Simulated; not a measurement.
Species: neutral flerovium. Configuration: [Rn] 5f14 6d10 7s2 7p2 (a chosen configuration; the ground configuration is not known).

Method: scalar-relativistic Kohn-Sham, MS2 meta-GGA, spin-unpolarised, spherical densities, finite nucleus; meta-GGA in the generalised Kohn-Sham scheme; Fermi nuclear charge, rms radius 6.1 fm (estimated from 0.836 A^(1/3) + 0.57 fm); computed with a radial shooting solver on a logarithmic mesh with Libxc functionals.

Energy parts (hartree):
| part | energy |
|---|---|
| total | -49230.5230 |
| kinetic | 66236.3903 |
| electron-nucleus | -132166.9712 |
| Hartree | 17403.0657 |
| exchange-correlation | -703.0078 |

Orbitals (lengths in bohr, moments of r in powers of bohr; <r^-3> diverges for s and p1/2):
| orbital | occ. | eigenvalue (hartree) | <r^-3> |
|---|---|---|---|
| 1s | 2 | -7420.708 | - |
| 2s | 2 | -1525.178 | - |
| 2p | 6 | -1129.988 | 126800 |
| 3s | 2 | -410.8180 | - |
| 3p | 6 | -305.6229 | 33620 |
| 3d | 10 | -244.1496 | 2865 |
| 4s | 2 | -118.6021 | - |
| 4p | 6 | -84.59661 | 9840 |
| 4d | 10 | -61.18129 | 793.2 |
| 4f | 14 | -39.81354 | 186.1 |
| 5s | 2 | -31.32293 | - |
| 5p | 6 | -20.00987 | 2831 |
| 5d | 10 | -11.42729 | 203.6 |
| 5f | 14 | -3.62059 | 35.80 |
| 6s | 2 | -5.95290 | - |
| 6p | 6 | -2.85123 | 587.4 |
| 6d | 10 | -0.63296 | 25.93 |
| 7s | 2 | -0.56750 | - |
| 7p | 2 | -0.11855 | 39.96 |

The highest occupied level is 7p at -3.226 eV. Summed over all electrons, <r^2> = 93.64 bohr^2, which gives a Langevin (diamagnetic) susceptibility term of -74.2 x 10^-6 cm^3/mol.

The run behind this needed 0.2 s on one thread (processor not recorded).
